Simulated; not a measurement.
C6H15InO, SMILES `C[CH](C)[In]([OH])[CH](C)C` at its PBE0-D4/def2-TZVP geometry, where that method's forces vanish. The species carries charge 0 and has multiplicity 1. In takes the def2 core potential.

```csv
atom,x (Å),y (Å),z (Å)
C1,-1.244,-0.623,2.790
C2,-1.216,-1.106,1.348
C3,-2.603,-1.082,0.719
In4,0.215,0.041,0.170
O5,1.089,1.510,1.241
C6,1.089,0.216,-1.808
C7,2.570,-0.133,-1.738
C8,0.879,1.631,-2.331
H9,-1.941,-1.222,3.390
H10,-0.264,-0.687,3.269
H11,-1.577,0.417,2.861
H12,-0.844,-2.136,1.326
H13,-3.016,-0.069,0.681
H14,-2.606,-1.476,-0.301
H15,-3.307,-1.687,1.305
H16,0.811,1.551,2.158
H17,0.582,-0.495,-2.467
H18,2.745,-1.168,-1.427
H19,3.042,-0.007,-2.722
H20,3.102,0.518,-1.040
H21,-0.178,1.875,-2.466
H22,1.306,2.374,-1.653
H23,1.368,1.757,-3.306
```

For each bond, give half the difference of the two atoms' forces along it (eV/Å; positive pushes the atoms apart) under PBE-D4, r2SCAN-D4, B3LYP-D4, ωB97M-V in def2-TZVPP. (Best estimate.)

The calculation gave: 
```json
{"bond": "C1–H9", "length (Å)": "1.098", "PBE-D4": "0.13", "r2SCAN-D4": "-0.01", "B3LYP-D4": "-0.07", "ωB97M-V": "-0.10"}
{"bond": "C1–H11", "length (Å)": "1.095", "PBE-D4": "0.11", "r2SCAN-D4": "-0.03", "B3LYP-D4": "-0.06", "ωB97M-V": "-0.07"}
{"bond": "C2–C3", "length (Å)": "1.523", "PBE-D4": "-0.03", "r2SCAN-D4": "0.08", "B3LYP-D4": "0.14", "ωB97M-V": "0.21"}
{"bond": "C2–In4", "length (Å)": "2.180", "PBE-D4": "-0.01", "r2SCAN-D4": "0.01", "B3LYP-D4": "0.03", "ωB97M-V": "-0.14"}
{"bond": "C3–H14", "length (Å)": "1.093", "PBE-D4": "0.09", "r2SCAN-D4": "-0.04", "B3LYP-D4": "-0.07", "ωB97M-V": "-0.07"}
{"bond": "C3–H15", "length (Å)": "1.098", "PBE-D4": "0.14", "r2SCAN-D4": "-0.01", "B3LYP-D4": "-0.06", "ωB97M-V": "-0.11"}
{"bond": "In4–O5", "length (Å)": "2.017", "PBE-D4": "0.30", "r2SCAN-D4": "0.10", "B3LYP-D4": "0.22", "ωB97M-V": "0.00"}
{"bond": "In4–C6", "length (Å)": "2.170", "PBE-D4": "0.04", "r2SCAN-D4": "0.02", "B3LYP-D4": "0.06", "ωB97M-V": "-0.13"}
{"bond": "C6–C7", "length (Å)": "1.523", "PBE-D4": "-0.03", "r2SCAN-D4": "0.07", "B3LYP-D4": "0.13", "ωB97M-V": "0.22"}
{"bond": "C6–C8", "length (Å)": "1.523", "PBE-D4": "-0.04", "r2SCAN-D4": "0.07", "B3LYP-D4": "0.13", "ωB97M-V": "0.22"}
{"bond": "C6–H17", "length (Å)": "1.094", "PBE-D4": "0.11", "r2SCAN-D4": "-0.04", "B3LYP-D4": "-0.14", "ωB97M-V": "-0.13"}
{"bond": "C7–H19", "length (Å)": "1.098", "PBE-D4": "0.14", "r2SCAN-D4": "0.00", "B3LYP-D4": "-0.06", "ωB97M-V": "-0.11"}
{"bond": "C8–H22", "length (Å)": "1.093", "PBE-D4": "0.11", "r2SCAN-D4": "-0.04", "B3LYP-D4": "-0.07", "ωB97M-V": "-0.07"}
{"bond": "C8–H23", "length (Å)": "1.098", "PBE-D4": "0.13", "r2SCAN-D4": "0.00", "B3LYP-D4": "-0.06", "ωB97M-V": "-0.10"}
```

B3LYP here is the variant with VWN-RPA as its local correlation; programs differ in this.

All numbers were calculated with an electronic-structure code.

Wall-clock times of runs on this molecule (23 atoms): B3LYP-D4/def2-TZVPP single point, 4.4 s; PBE-D4/def2-TZVPP single point, 6 s; PBE0-D4/def2-TZVPP single point, 7 s; B97M-V/def2-TZVPP single point, 7 s; r2SCAN-D4/def2-TZVPP single point, 7.5 s; PBE0-D4/def2-TZVP relaxation, 2 min. They ran on one NVIDIA H100 GPU, with 4 threads of AMD EPYC 7R13. The hosts and some GPUs were shared, so the times are rough. The program was a development build.
